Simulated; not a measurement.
Level of theory: PBE-D3(BJ)/def2-TZVP // B3LYP-D3(BJ)/def2-SVP. Isolated molecules, 0 K electronic values unless said otherwise. One relaxed conformer stands for a flexible species; it need not be the lowest.  In the def2 sets, heavy atoms carry core potentials.

Reference species (SMILES): `[OH][Sb]([OH])[CH2]C(F)(F)F` (neutral, multiplicity 1).

```yaml
vertical ionisation energy (Delta-SCF): 9.47 eV
HOMO: -6.58 eV
LUMO: -1.89 eV
HOMO–LUMO gap: 4.69 eV
```

After one change: the vertical ionisation energy (Delta-SCF) decreases by 0.94 eV; the HOMO increases by 0.76 eV; the LUMO rises by 0.36 eV; the HOMO–LUMO gap drops by 0.40 eV.

Problem. Name the change that produced these shifts. The new species is one of these.
A) `C=[CH][Sb]([OH])[OH]`
B) `[CH3][Sb]([OH])[OH]` (O–Sb–O–H torsion -90°, O–Sb–O–H torsion -51°)
C) `C[CH](C)[Sb]([OH])[OH]`
D) `[OH][Sb]([OH])[C](F)(F)F` (H–O–Sb–O torsion 53°, O–Sb–O–H torsion 98°)

Solution. C, `C[CH](C)[Sb]([OH])[OH]`
